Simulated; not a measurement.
Question: Isoelectronic series with 71 electrons, each ion in its NIST ground configuration. Calculated with a radial shooting solver on a logarithmic mesh with Libxc functionals: scalar-relativistic Kohn-Sham, r2SCAN, spin-polarised, spherical densities, finite nucleus; open shells are filled with parallel spins first (spin-orbit coupling, left out, can overturn this in heavy ions); meta-GGA in the generalised Kohn-Sham scheme; Fermi nuclear charge, rms radius of each element as measured or else 0.836 A^(1/3) + 0.57 fm. Total energies (hartree) and orbital eigenvalues (Ry) (* marks an orbital that is empty in some or all of the ions):

| ion | configuration | E (hartree) | 5d down* | 5d up | 4f down | 4f up |
|---|---|---|---|---|---|---|
| Lu | [Xe] 4f14 5d1 6s2 | -14562.9975 | -0.08755 | -0.14046 | -0.71135 | -0.71650 |
| Au8+ | [Xe] 4f14 5d3 | -18993.0005 | -8.65643 | -8.99231 | -15.49406 | -15.54247 |
| Am24+ | [Xe] 4f14 5d3 | -30153.8263 | -45.68943 | -46.21301 | -74.70429 | -74.80070 |
| Lr32+ | [Xe] 4f14 5d3 | -37049.3114 | -72.60659 | -73.22234 | -116.8936 | -117.0119 |

Estimate the row of Fr16+ ([Xe] 4f14 5d3).

Answer: E (hartree) -24167.6307; 5d down* -24.30741; 5d up -24.73949; 4f down -40.77776; 4f up -40.85124.

Time and hardware: 5 timed runs behind this needed 0.29 to 0.41 s of wall time each (median 0.32 s), on one thread (processor not recorded).
